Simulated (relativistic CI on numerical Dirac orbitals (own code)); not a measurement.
# One change at a time: Db LXXIX

Base calculation: Dirac-Coulomb-Breit CI, KLI orbitals optimised for each configuration, QED by a radiative potential, unscaled Slater integrals.

Configuration list (outside the closed core [Ne]): 3s²3p⁶3d⁹, 3s²3p⁵3d¹⁰, 3s3p⁶3d¹⁰, 3s²3p⁶3d⁸4s, 3s²3p⁶3d⁸4p, 3s²3p⁶3d⁸4d, 3s²3p⁴3d¹⁰4s, 3s²3p⁵3d⁹4s, 3s²3p⁶3d⁸4f, 3s²3p⁴3d¹⁰4p, 3s²3p⁶3d⁷4s², 3s²3p⁵3d⁹4p, 3s²3p⁴3d¹⁰4d, 3s²3p⁶3d⁷4s4p, 3s3p⁵3d¹⁰4s, 3s²3p⁵3d⁹4d. Levels of other configurations are missing.

The lowest level and the first level of each name with at least 55 % of one term (blank where a level has no safe partner in the second run):

```tsv
Level	Base (eV)	Shift (eV)
3s²3p⁶3d⁹ ²D5/2	0.00	0.00
3s²3p⁶3d⁹ ²D3/2	352.95	+0.01
3s²3p⁵3d¹⁰ ²P°3/2	972.42	-0.68
3s²3p⁵3d¹⁰ ²P°1/2	2869.25	-0.69
3s3p⁶3d¹⁰ ²S1/2	3303.20	-0.51
3s²3p⁶3d⁸4s ⁴F9/2	3598.90	-1.24
3s²3p⁶3d⁸4s ²F7/2	3604.31	-1.21
3s²3p⁶3d⁸4s ²S1/2	3650.64	-1.50
3s²3p⁶3d⁸4p ²P°1/2	3830.80	-1.66
3s²3p⁶3d⁸4s ⁴F7/2	3951.79	-0.68
3s²3p⁶3d⁸4s ⁴F5/2	3953.52	-0.67
3s²3p⁶3d⁸4s ²G9/2	3973.18	-0.76
3s²3p⁶3d⁸4s ²G7/2	3974.89	-0.75
3s²3p⁶3d⁸4s ²P1/2	3980.67	-0.79
```

At this charge energies of transitions that change n are usually good to better than 1 %, and those within a shell (Δn = 0) to a few per cent.

(1) One thing was changed in a second run, which moved the levels as shown. Which?
A. configuration mixing switched off
B. Breit term removed
C. QED terms removed
D. valence Slater integrals scaled by 0.9
E. one mean potential for all configurations

Results:

(1) E. One mean potential for all configurations. One potential for all configurations removes the relaxation of the orbitals, which moves whole configurations and changes the integrals a little.

LS names give the leading component of a level, which can be under half, so a name can repeat, a term be missing and a line seem to break the LS rules.

Cost: of two timed runs behind this, the shorter took 0.51 s of wall time and the longer 0.78 s, on one thread (processor not recorded).
